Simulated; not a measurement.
A set of 12 reactions (substitution), with CCSD(T)/CBS values in kJ/mol:

```json
{"reaction": "`C#CCCCCCCC` + `BO` → `BOCCC` + `C#CCCCC`", "ΔE": "34.5"}
{"reaction": "`CN(C)B(F)S` + `O[SiH2]F` → `CO[SiH2]F` + `CNB(F)S`", "ΔE": "34.8"}
{"reaction": "`COC1[SiH2][SiH2]1` + CH₃SH → `CSC1[SiH2][SiH2]1` + CH₃OH", "ΔE": "-71.6"}
{"reaction": "`CC(N)C=O` + `SS` → `O=CSS` + `CCN`", "ΔE": "-11.1"}
{"reaction": "`C[O][W]([OH])([OH])([OH])=[S]` + `C[O][GeH]([F])[SH]` → `C[O][GeH]([F])[S]C` + `[OH][W]([OH])([OH])([OH])=[S]`", "ΔE": "-22.9"}
{"reaction": "`CCC(C)CC` + `NCN` → `CCNCN` + `CCCC`", "ΔE": "25.8"}
{"reaction": "`CCC(C)C(=O)O` + `O[CH2][GaH2]` → `CO[CH2][GaH2]` + `CCCC(=O)O`", "ΔE": "41.3"}
{"reaction": "`C=CC=N` + `BN[SiH2][SiH3]` → `BN(C=C)[SiH2][SiH3]` + `C=N`", "ΔE": "31.6"}
{"reaction": "`C/N=C(\\C)O` + `[OH][Ti]([F])([Cl])[SeH]` → `C[Se][Ti]([OH])([F])[Cl]` + `C/N=C/O`", "ΔE": "17.5"}
{"reaction": "`CC(C)(C)[O][Ge][F]` + `CC(C)CO` → `CC(C)COC(C)(C)C` + `[OH][Ge][F]`", "ΔE": "-7.1"}
{"reaction": "`O=C[CH2][ZnH]` + CH₃SH → `CS[CH2][ZnH]` + `C=O`", "ΔE": "56.2"}
{"reaction": "`C[SiH2][SiH2]O` + `c1cc[nH]c1` → `Cn1cccc1` + `O[SiH2][SiH3]`", "ΔE": "56.4"}
```

Program: an electronic-structure code. Geometries: PBE0-D4/def2-TZVP. ΔE: electronic, gas phase. CCSD(T)/CBS is the MP2 limit (def2-TZVPP, def2-QZVPP) plus CCSD(T) − MP2 in def2-TZVPP, frozen cores. This one scheme is used for every species. Double bonds are as drawn, so ΔE can hold a change between cis and trans. Functionals use def2-TZVPP. B3LYP here is the variant with VWN-RPA as its local correlation; programs differ in this. Elements past krypton have def2 core potentials. For Ga, Ge, Se, Ti, W outer-core shells are correlated without core-valence functions, which leaves a few kJ/mol of doubt a bond. Scalar relativity is left out up to krypton. Each species was taken in one conformer, which may not be the lowest.

Problem. Give the mean, mean absolute and largest difference (level minus CCSD(T)/CBS, kJ/mol) for: r2SCAN-D4, PBE0-D4, B3LYP-D4, ωB97X-V, ωB97M-V, PBE, r2SCAN, PBE0, HF/def2-TZVPP, MP2/def2-TZVPP, SCS-MP2/def2-TZVPP, HF/def2-QZVPP, HF/CBS(def2), CCSD/CBS(def2). (Best estimate.)

Solution. The program gave:
| level | mean | mean absolute | largest |
| --- | --- | --- | --- |
| r2SCAN-D4 | -0.8 | 5.7 | -17.3 |
| PBE0-D4 | -0.6 | 3.5 | -9.1 |
| B3LYP-D4 | -2.0 | 6.3 | 11.3 |
| ωB97X-V | 0.0 | 4.4 | 10.1 |
| ωB97M-V | 0.4 | 3.0 | 6.9 |
| PBE | -2.0 | 7.7 | -21.6 |
| r2SCAN | -0.7 | 6.6 | -17.5 |
| PBE0 | -0.5 | 5.8 | 11.2 |
| HF/def2-TZVPP | 0.1 | 12.3 | -19.6 |
| MP2/def2-TZVPP | 0.1 | 3.2 | -5.9 |
| SCS-MP2/def2-TZVPP | -0.7 | 2.2 | -5.7 |
| HF/def2-QZVPP | 0.0 | 12.4 | -20.0 |
| HF/CBS(def2) | 0.0 | 12.4 | -20.1 |
| CCSD/CBS(def2) | 0.6 | 1.8 | 5.8 |

The largest T1 diagnostic in the set is 0.023, for `[OH][Ti]([F])([Cl])[SeH]` (customary mark 0.02).

CCSD(T)/CBS is a level of theory with its own doubt, and the functionals carry their triple-zeta basis error, so these figures describe this set and don't rank the functionals.

Wall-clock times of runs on species here (4 to 27 atoms): PBE0-D4/def2-TZVPP single point (47 runs), 0.35 to 12 s each on 2 to 4 threads, plus one NVIDIA H100 GPU for 13 of the runs; B3LYP-D4/def2-TZVPP single point (47 runs), 0.5 to 12 s each on 2 to 4 threads, plus one NVIDIA H100 GPU for 13 of the runs; wB97X-V/def2-TZVPP single point (47 runs), 0.9 to 17 s each on 2 to 4 threads, plus one NVIDIA H100 GPU for 13 of the runs; MP2/def2-QZVPP single point (39 runs), 3.4 to 39 s each on 2 to 4 threads, plus one NVIDIA H100 GPU for 16 of the runs; CCSD(T)/def2-TZVPP single point (45 runs), 1 s to 14 min each on 2 to 4 threads, plus one NVIDIA H100 GPU for 17 of the runs; PBE0-D4/def2-TZVP vibrational analysis (31 runs), 4 s to 3.4 min each on 2 to 4 threads, plus one NVIDIA H100 GPU for 5 of the runs. They ran on various AMD EPYC, Arm Neoverse and Intel Xeon processors (where recorded). Some hosts and some GPUs were shared, and the program was a development build.
